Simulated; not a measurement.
Total energies of Ga(TeMe2)F3 (C₂H₆F₃GaTe) from the program at PBE-D4/def2-TZVP, gas phase (1 Eh = 27.2114 eV = 2625.5 kJ/mol). The reference geometry is relaxed at PBE-D4/def2-SVP.

Cartesian coordinates in Å:
```
Ga -1.202 -0.474 -1.545
Te 0.505 -1.269 0.419
C -0.584 -0.011 1.814
C 1.810 0.333 -0.249
H -0.918 0.864 1.226
H 0.082 0.264 2.651
H -1.450 -0.594 2.176
H 1.142 1.181 -0.488
H 2.537 0.572 0.548
H 2.321 -0.025 -1.161
F -2.758 -1.277 -1.275
F -0.320 -0.825 -3.045
F -1.166 1.262 -1.070
```

| state | geometry | energy (Eh) |
| --- | --- | --- |
| charge 0 singlet | reference | -2571.87215 |
| charge 1 doublet | reference | -2571.51634 |
| free Ga atom (doublet) | – | -1924.51515 |
| free Te atom (triplet) | – | -267.97310 |
| free C atom (triplet) | – | -37.79597 |
| free H atom (doublet) | – | -0.49962 |
| free F atom (doublet) | – | -99.66912 |

In the def2 sets Te takes a core potential; there is no spin–orbit coupling.

(1) Work out the vertical ionisation energy to the doublet.

(2) What is the binding energy per atom against free atoms?

(1) E(charge 1 doublet) − E(charge 0 singlet) = -2571.51634 − (-2571.87215) = 0.35581 Eh = 9.68 eV. For comparison, −ε of the highest occupied level is 6.96 eV at this level, 2.72 eV less.

(2) Atoms: 1 × (-1924.51515) + 1 × (-267.97310) + 2 × (-37.79597) + 6 × (-0.49962) + 3 × (-99.66912) = -2570.08527 Eh. Binding: -2570.08527 − (-2571.87215) = 1.78688 Eh = 48.62 eV, or 3.74 eV for each of 13 atoms (no zero-point energy, no counterpoise term).

Timing: of two timed runs behind this (PBE-D4/def2-TZVP single point; inputs of 13 atoms), the shorter took 4 s of wall time and the longer 8 s, on 4 threads of Arm Neoverse V1. Launch command: `dft run in.yaml --threads 4 --pin off --events-out ev --progress --plain --max-ram 4787MiB`. The hosts were shared, and the program was a development build.
